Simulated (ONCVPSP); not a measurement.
## PBEsol ONCV dataset for plutonium, scalar-relativistic all-electron reference.

```
Element                 : plutonium (Pu)
Generator               : ONCVPSP 4.0.1
Type                    : optimised norm-conserving Vanderbilt (ONCV)
Functional              : PBEsol
Relativity              : scalar-relativistic
Frozen core             : [Xe] 4f14 5d10
Valence charge          : 16
Reference configuration : 5f5.5 6s2 6p6 6d0.5 7s2
Partial waves           : 6s+7s: rc 2.55 bohr, ncon 5, nbas 8, qcut 4.9 1/bohr, 2 projectors; 6p: rc 1.80 bohr, ncon 4, nbas 8, qcut 3.9 1/bohr, 3 projectors, debl 3.8 Ha; 6d: rc 3.10 bohr, ncon 4, nbas 8, qcut 3.1 1/bohr, 2 projectors, debl 1.5 Ha; 5f: rc 1.85 bohr, ncon 3, nbas 8, qcut 8.3 1/bohr, 3 projectors, debl 3.4 Ha
Local potential         : polynomial inside 1.55 bohr (lpopt 5, dvloc0 1 Ha)
Core correction         : none
```

* Cutoffs needed: 52 Ha and 64 Ha (the cutoffs (Ha) at which the residual kinetic energy of the hardest occupied pseudo-wave falls to 1 and 0.1 mHa per electron)
* Ghost test: no bound ghost flagged; GHOST(+) flagged for s at 34.6 eV, d at 241.8 eV, p at 332.6 eV
* Largest excitation error: +27 meV (all-electron minus pseudo) for 5f7 6s2 6p6 6d0 7s0, out of 4 test configurations

The ONCVPSP run behind this needed 8 s on one thread (processor not recorded).
